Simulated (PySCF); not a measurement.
Ligand exchange on a metal centre used in film growth or etching (Ti NH2-CH3). All species are isolated molecules in the gas phase. One relaxed conformer stands for each flexible species; it need not be the lowest.

The HOMO–LUMO gap from two functionals at the same geometries (TPSS-D3(BJ)/def2-SVP), both in PySCF: PBE-D3(BJ)/def2-TZVP and B3LYP-D3(BJ)/def2-TZVP. B3LYP has the VWN-RPA correlation part, as in Gaussian. 

| species | B3LYP-D3(BJ)/def2-TZVP (eV) |
|---|---|
| 0 of 4 NH2 replaced by CH3 ([Ti(NH2)4]) | 5.56 |
| 1 of 4 NH2 replaced by CH3 ([Ti(NH2)3(CH3)]) | 5.61 |
| 3 of 4 NH2 replaced by CH3 ([Ti(NH2)(CH3)3]) | 5.38 |
| 4 of 4 NH2 replaced by CH3 ([Ti(CH3)4]) | 5.59 |

Problem. What does PBE-D3(BJ)/def2-TZVP give for each?

Solution. 
- 0 of 4 NH2 replaced by CH3 ([Ti(NH2)4]): 3.69
- 1 of 4 NH2 replaced by CH3 ([Ti(NH2)3(CH3)]): 3.67
- 3 of 4 NH2 replaced by CH3 ([Ti(NH2)(CH3)3]): 3.26
- 4 of 4 NH2 replaced by CH3 ([Ti(CH3)4]): 3.45
Over these rows, drawn at random from the members with no instability flagged (it was tested for open shells, ions and some series alone), PBE minus B3LYP-D3(BJ): mean -2.01 eV, from -2.14 eV to -1.87 eV.
